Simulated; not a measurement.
The numbers below are computed, except where a source is named.
U46+, 46 electrons, occupied as [Kr] 4d10 (the NIST ground configuration).

Level of theory: non-relativistic Kohn-Sham, PBE, spin-polarised, spherical densities, point nucleus; relativity is left out, which matters for an element this heavy (a radial shooting solver on a logarithmic mesh with Libxc functionals).

Energy parts (eV):
part                       energy
total                  -661235.42
kinetic                 661160.32
electron-nucleus      -1464673.36
Hartree                 151745.30
exchange-correlation     -9467.68

Orbitals (lengths in bohr, moments of r in powers of bohr; r(90%) holds 90 % of the orbital's charge):
[
 {"orbital": "1s", "occ.": "2", "eigenvalue (eV)": "-102542.0", "r(90%)": "0.0292", "<r>": "0.01644", "<1/r>": "91.44"},
 {"orbital": "2s", "occ.": "2", "eigenvalue (eV)": "-19513.85", "r(90%)": "0.105", "<r>": "0.06880", "<1/r>": "21.68"},
 {"orbital": "2p", "occ.": "6", "eigenvalue (eV)": "-18945.33", "r(90%)": "0.0935", "<r>": "0.05802", "<1/r>": "21.72"},
 {"orbital": "3s", "occ.": "2", "eigenvalue (eV)": "-6438.666", "r(90%)": "0.246", "<r>": "0.1696", "<1/r>": "8.632"},
 {"orbital": "3p", "occ.": "6", "eigenvalue (eV)": "-6168.473", "r(90%)": "0.238", "<r>": "0.1607", "<1/r>": "8.589"},
 {"orbital": "3d", "occ.": "10", "eigenvalue (eV)": "-5667.370", "r(90%)": "0.214", "<r>": "0.1393", "<1/r>": "8.514"},
 {"orbital": "4s", "occ.": "2", "eigenvalue (eV)": "-2906.622", "r(90%)": "0.477", "<r>": "0.3381", "<1/r>": "4.246"},
 {"orbital": "4p", "occ.": "6", "eigenvalue (eV)": "-2782.004", "r(90%)": "0.476", "<r>": "0.3340", "<1/r>": "4.192"},
 {"orbital": "4d", "occ.": "10", "eigenvalue (eV)": "-2556.658", "r(90%)": "0.468", "<r>": "0.3221", "<1/r>": "4.089"}
]

The highest occupied level is 4d at -2556.7 eV. The density falls to 0.001 e/bohr^3 at r = 0.92 bohr. For comparison, the ionisation energy in NIST's Atomic Spectra Database is 2578 eV (theoretical). In exact Kohn-Sham theory the highest level is minus the ionisation energy; the functional's error, spin-orbit coupling or QED terms that a run lacks, the filling of open shells and the uncertainty of a tabulated value can all part the two. Virial ratio -V/T = 2.00011.

Run time: the run behind this took 0.15 s of wall time on one thread (processor not recorded).
